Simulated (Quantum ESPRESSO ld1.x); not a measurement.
Md34+, 67 electrons, occupied as [Kr] 4d10 4f14 5s2 5p5 (the NIST ground configuration).

All-electron calculation, Dirac Kohn-Sham, relativistic LDA (MacDonald-Vosko exchange, VWN5 correlation), spin-unpolarised, spherical densities, point nucleus; open shells fill j = l - 1/2 first. Program: ld1.x of Quantum ESPRESSO 7.5.

Energy parts (hartree):
total: -35216.66
kinetic: 45941.16
electron-nucleus: -90906.05
Hartree: 10160.58
exchange-correlation: -412.35

Orbitals (lengths in bohr, moments of r in powers of bohr; r(max) is where P^2 peaks; r(90%) holds 90 % of the orbital's charge):
\begin{tabular}{lrrrrrr}
orbital & occ. & eigenvalue (hartree) & r(90%) & <r> & r(max) & <r^4> \\ \hline
1s1/2 & 2 & -5368.8548 & 0.0222 & 0.01184 & 0.006788 & 1.185e-07 \\
2s1/2 & 2 & -1072.7628 & 0.0779 & 0.04878 & 0.04196 & 0.00001525 \\
2p1/2 & 2 & -1038.1219 & 0.0669 & 0.03899 & 0.02909 & 8.486e-06 \\
2p3/2 & 4 & -815.2952 & 0.0821 & 0.05046 & 0.03923 & 0.00001902 \\
3s1/2 & 2 & -307.3482 & 0.189 & 0.1275 & 0.1191 & 0.0005389 \\
3p1/2 & 2 & -291.8375 & 0.181 & 0.1192 & 0.1096 & 0.0004492 \\
3p3/2 & 4 & -238.9850 & 0.209 & 0.1396 & 0.1294 & 0.0008046 \\
3d3/2 & 4 & -215.8121 & 0.186 & 0.1195 & 0.09858 & 0.0004937 \\
3d5/2 & 6 & -205.6655 & 0.193 & 0.1254 & 0.1037 & 0.0005791 \\
4s1/2 & 2 & -109.5111 & 0.391 & 0.2732 & 0.2628 & 0.01016 \\
4p1/2 & 2 & -102.3570 & 0.391 & 0.2698 & 0.2579 & 0.01005 \\
4p3/2 & 4 & -87.6292 & 0.443 & 0.3075 & 0.2947 & 0.01659 \\
4d3/2 & 4 & -76.6708 & 0.441 & 0.2993 & 0.2803 & 0.01606 \\
4d5/2 & 6 & -74.0224 & 0.456 & 0.3098 & 0.2904 & 0.01824 \\
4f5/2 & 6 & -59.5739 & 0.440 & 0.2888 & 0.2397 & 0.01550 \\
4f7/2 & 8 & -58.8113 & 0.447 & 0.2937 & 0.2439 & 0.01642 \\
5s1/2 & 2 & -51.3965 & 0.730 & 0.5233 & 0.5177 & 0.1265 \\
5p1/2 & 2 & -48.2492 & 0.746 & 0.5315 & 0.5244 & 0.1368 \\
5p3/2 & 3 & -43.4923 & 0.821 & 0.5876 & 0.5848 & 0.2022 \\
5d3/2 & 0 & -38.7162 & 0.855 & 0.6048 & 0.5987 & 0.2342 \\
5d5/2 & 0 & -37.8596 & 0.874 & 0.6193 & 0.6147 & 0.2566 \\
6s1/2 & 0 & -30.0352 & 1.19 & 0.8675 & 0.8973 & 0.9250 \\
\end{tabular}

The highest occupied level is 5p3/2 at -1183.5 eV. For comparison, the ionisation energy in NIST's Atomic Spectra Database is 1210 eV (theoretical). In exact Kohn-Sham theory the highest level is minus the ionisation energy, but local and semilocal functionals leave it too shallow, through self-interaction and a potential that decays too fast; potentials with the right tail come closer.

Beside tabulated values, note that spin-unpolarised runs miss the spin-polarisation part of the exchange energy of open shells.

The run behind this took 0.78 s (wall time) on one thread of Intel Xeon at 2.6 GHz. The host was shared with other jobs, which can slow a run.
